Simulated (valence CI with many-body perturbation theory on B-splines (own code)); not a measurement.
**Energy levels of Es XVIII**

Calculated by valence CI with perturbative core correlation (CI+MBPT): four valence electrons over a frozen Dirac-Fock core [Xe] 4f14 5d10, radial functions for each j: 7 s, 7 p, 7 d, 7 f, 4 g, 2 h, with the one-electron correlation potential Σ1 (screened to all orders), the two-electron term Σ2, the three-electron term Σ3, Breit, model QED; selected single and double excitations, second order for the rest, scaled by the run's own slope (own B-spline code, finite nucleus).

No measured spectrum was set against this ion. As an estimate, terms of the open shell hold to a few per cent of their energy, and close levels can change places; configurations with another count of f electrons can be misplaced by thousands of cm⁻¹.

Levels 46 to 90 of 236, with energies above the lowest level, (5f5/2^2 6s^2) J=4. "Leading %" is the weight of the configuration and term that name the level; weights of strongly mixed levels are sums over their largest components and can fall short. In the jj column 3d3/2^4 stands for four electrons in 3d with j = 3/2. Lifetimes count E1, E2, E3, M1 and M2 decay at the calculated energies, and are blank where another channel may lead or the interval is too uncertain; long ones can be off by a factor of two.

| No. | Configuration | Term | J | E (cm⁻¹) | Leading % | Lifetime | g | Leading jj |
| --- | --- | --- | --- | --- | --- | --- | --- | --- |
| 46 | 5f²6s6p | ⁵F° | 4 | 247580 | 11 | 2.59 ns | 1.125 | 5f5/2 5f7/2 6s 6p1/2 (71 %) |
| 47 | 5f²6s6p | ⁵F° | 1 | 248510 | 23 | 698 ps | 0.860 | 5f5/2^2 5f7/2 6s (37 %) |
| 48 | 5f³6s | ³K° | 6 | 248830 | 24 | 1.68 ns | 1.082 | 5f5/2^2 5f7/2 6s (52 %) |
| 49 | 5f³6s | ³D° | 3 | 249180 | 16 | 848 ps | 1.242 | 5f5/2 5f7/2 6s 6p1/2 (34 %) |
| 50 | 5f³6s | ⁵F° | 5 | 249540 | 30 | 2.72 ns | 1.171 | 5f5/2 5f7/2^2 6s (43 %) |
| 51 | 5f²6s6p | ⁵I° | 6 | 250900 | 31 | 1.00 ns | 1.137 | 5f5/2 5f7/2 6s 6p1/2 (64 %) |
| 52 | 5f³6s | ⁵D° | 0 | 251010 | 61 | 16.4 μs |  | 5f5/2^2 5f7/2 6s (98 %) |
| 53 | 5f²6s6p | ⁵F° | 2 | 251420 | 20 | 698 ps | 0.978 | 5f5/2 5f7/2 6s 6p1/2 (29 %) |
| 54 | 5f³6s | ³G° | 3 | 251690 | 21 | 1.89 ns | 1.098 | 5f5/2^2 5f7/2 6s (52 %) |
| 55 | 5f³6s | ⁵D° | 2 | 252720 | 31 | 4.69 ns | 1.170 | 5f5/2^2 5f7/2 6s (72 %) |
| 56 | 5f³6s | ⁵D° | 1 | 253470 | 55 | 2.08 ns | 1.232 | 5f5/2^2 5f7/2 6s (64 %) |
| 57 | 5f²6s6p | ⁵D° | 0 | 253670 | 60 | 11.9 ns |  | 5f5/2^2 6s 6p1/2 (67 %) |
| 58 | 5f³6s | ³K° | 7 | 253700 | 57 | 28.9 ns | 1.020 | 5f5/2^2 5f7/2 6s (57 %) |
| 59 | 5f6s²6p | ³F | 3 | 256310 | 43 | 4.48 μs | 0.977 | 5f5/2 6s^2 6p3/2 (98 %) |
| 60 | 5f³6s | ³I° | 5 | 257370 | 31 | 1.55 ns | 1.052 | 5f5/2^2 5f7/2 6s (43 %) |
| 61 | 5f³6s | ¹K° | 7 | 257580 | 46 | 12.4 ns | 1.012 | 5f5/2^2 5f7/2 6s (81 %) |
| 62 | 5f³6s | ³I° | 6 | 258240 | 53 | 96.6 ns | 1.018 | 5f5/2 5f7/2^2 6s (69 %) |
| 63 | 5f³6s | ⁵G° | 5 | 259450 | 47 | 7.56 ns | 1.151 | 5f5/2 5f7/2^2 6s (78 %) |
| 64 | 5f³6s | ³D° | 2 | 260090 | 21 | 3.15 ns | 1.222 | 5f5/2 5f7/2^2 6s (48 %) |
| 65 | 5f³6s | ³G° | 4 | 260940 | 25 | 1.51 ns | 1.159 | 5f5/2 5f7/2^2 6s (59 %) |
| 66 | 5f³6s | ⁵D° | 2 | 261520 | 13 | 1.88 ns | 1.123 | 5f5/2 5f7/2 6s 6p1/2 (34 %) |
| 67 | 5f³6s | ³G° | 3 | 261550 | 41 | 1.93 ns | 1.007 | 5f5/2^2 5f7/2 6s (65 %) |
| 68 | 5f³6s | ³P° | 1 | 261860 | 24 | 1.58 ns | 1.077 | 5f5/2^2 5f7/2 6s (40 %) |
| 69 | 5f³6s | ³H° | 4 | 263020 | 24 | 2.02 ns | 1.019 | 5f5/2^2 5f7/2 6s (43 %) |
| 70 | 5f³6s | ³L° | 8 | 263140 | 39 | 5.32 ms | 1.095 | 5f5/2^2 5f7/2 6s (55 %) |
| 71 | 5f6s²6p | ³F | 2 | 263540 | 46 | 4.54 μs | 0.908 | 5f5/2 6s^2 6p3/2 (96 %) |
| 72 | 5f²6s6p | ³H° | 4 | 264230 | 24 | 600 ps | 1.083 | 5f5/2 5f7/2 6s 6p1/2 (54 %) |
| 73 | 5f³6s | ³D° | 3 | 264850 | 33 | 1.46 ns | 1.077 | 5f5/2 5f7/2^2 6s (59 %) |
| 74 | 5f²6s6p | ⁵G° | 5 | 265750 | 13 | 389 ps | 1.098 | 5f5/2 5f7/2 6s 6p1/2 (75 %) |
| 75 | 5f²6s6p | ⁵D° | 2 | 265760 | 13 | 661 ps | 1.075 | 5f5/2 5f7/2 6s 6p1/2 (34 %) |
| 76 | 5f³6s | ³H° | 6 | 266050 | 44 | 8.21 ns | 1.087 | 5f5/2 5f7/2^2 6s (66 %) |
| 77 | 5f²6s6p | ⁵G° | 4 | 266510 | 15 | 710 ps | 1.173 | 5f5/2 5f7/2 6s 6p1/2 (47 %) |
| 78 | 5f³6s | ⁵G° | 6 | 266520 | 36 | 1.28 ns | 1.235 | 5f5/2 5f7/2 6s 6p1/2 (36 %) |
| 79 | 5f²6s6p | ³I° | 5 | 266650 | 27 | 429 ps | 1.030 | 5f5/2 5f7/2 6s 6p1/2 (72 %) |
| 80 | 5f6s²6p | ³G | 4 | 267200 | 56 | 3.89 μs | 1.088 | 5f5/2 6s^2 6p3/2 (85 %) |
| 81 | 5f²6s6p | ⁵D° | 1 | 267520 | 28 | 1.52 ns | 1.395 | 5f5/2 5f7/2 6s 6p1/2 (42 %) |
| 82 | 5f²6s6p | ³I° | 7 | 268260 | 26 | 516 ps | 1.167 | 5f7/2^2 6s 6p1/2 (40 %) |
| 83 | 5f³6s | ⁵D° | 4 | 268920 | 37 | 854 ps | 1.248 | 5f5/2 5f7/2^2 6s (43 %) |
| 84 | 5f²6s6p | ³G° | 3 | 269510 | 20 | 486 ps | 1.067 | 5f5/2 5f7/2 6s 6p1/2 (58 %) |
| 85 | 5f²6s6p | ⁵P° | 1 | 270080 | 22 | 1.12 ns | 1.591 | 5f5/2 5f7/2^2 6s (40 %) |
| 86 | 5f³6s | ¹D° | 2 | 270770 | 23 | 603 ps | 1.062 | 5f5/2 5f7/2^2 6s (27 %) |
| 87 | 5f³6s | ¹H° | 5 | 270910 | 37 | 3.81 ns | 1.027 | 5f5/2 5f7/2^2 6s (67 %) |
| 88 | 5f³6s | ³H° | 4 | 270980 | 26 | 854 ps | 1.009 | 5f5/2 5f7/2^2 6s (36 %) |
| 89 | 5f³6s | ³I° | 7 | 271630 | 52 | 59.5 ns | 1.022 | 5f5/2 5f7/2^2 6s (82 %) |
| 90 | 5f³6s | ³H° | 6 | 271710 | 33 | 3.07 ns | 1.159 | 5f5/2 5f7/2^2 6s (59 %) |

Where two levels of one J and parity lie close, their mixing, g and order are uncertain.

Run time: the calculation behind this needed 5.1 min of wall time on one thread of Intel Xeon at 2.3 GHz. The host was shared with other jobs, which can slow a run.
